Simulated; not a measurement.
Reactions of H4SiTe, SMILES `[SiH3][TeH]`.

Program: an electronic-structure code. Geometries: PBE0-D4/def2-TZVP. ΔE: electronic, gas phase. CBS: MP2 limit from def2 TZ/QZ plus the TZ coupled-cluster correction, frozen cores. This one scheme is used for every species, atoms too. DFT in def2-TZVPP. No spin–orbit coupling; open shells (•) take unrestricted orbitals. Spin–orbit coupling would lower the free atoms: a little for Si; strongly for Te. def2 core potentials past Kr. For Te outer-core shells are correlated without core-valence functions, so the limit isn't a true one: a few kJ/mol of doubt a bond, and 10 to 20 or more in all where bonds break to atoms. Each species was taken in one conformer, which may not be the lowest.

```csv
reaction,PBE0-D4 (kcal/mol),HF/CBS(def2) (kcal/mol),PBE-D4 (kcal/mol),ωB97X-V (kcal/mol)
`[SiH3][TeH]` + `C[CH2][AlH2]` → `[AlH2][CH2]C[TeH]` + SiH₄,22.5,22.9,21.4,21.6
`[SiH3][TeH]` + `[SiH3]`• → `[SiH3][Te]`• + SiH₄,-20.6,-27.1,-19.1,-24.0
`[SiH3][TeH]` → 4 H• + Si• + Te•,361.6,269.9,363.1,370.9
`[SiH3][TeH]` + `C[SiH](O)S` → `C[SiH](S)O[SiH3]` + H₂Te,-7.9,-15.2,-6.7,-11.0
`[SiH3][TeH]` + PH₃ → `P[TeH]` + SiH₄,6.3,6.3,5.6,6.5
`[SiH3][TeH]` + H₂ → H₂Te + SiH₄,9.7,3.5,10.1,7.7
`[SiH3][TeH]` + CH₃NH₂ → `NC[TeH]` + SiH₄,23.5,24.0,22.1,22.4
```

Problem. Give the CCSD(T)/CBS values in the same order. (Estimate.)

Solution. The program gave: 20.4, -21.5, 371.7, -10.3, 6.2, 9.6, 22.1 kcal/mol.

Largest T1 diagnostic: 0.015, for `[SiH3]`•.

Wall times of runs on species here (2 to 13 atoms): PBE0-D4/def2-TZVPP single point (14 runs), 0.05 to 11 s each; wB97X-V/def2-TZVPP single point (14 runs), 0.15 to 19 s each; PBE0-D4/def2-TZVP relaxation (14 runs), 0.15 s to 6.5 min each; PBE0-D4/def2-TZVP vibrational analysis (13 runs), 0.15 s to 2.5 min each. They ran on 2 to 4 threads of various AMD EPYC and Arm Neoverse processors (where recorded). Some hosts were shared with other jobs. The program was a development build.
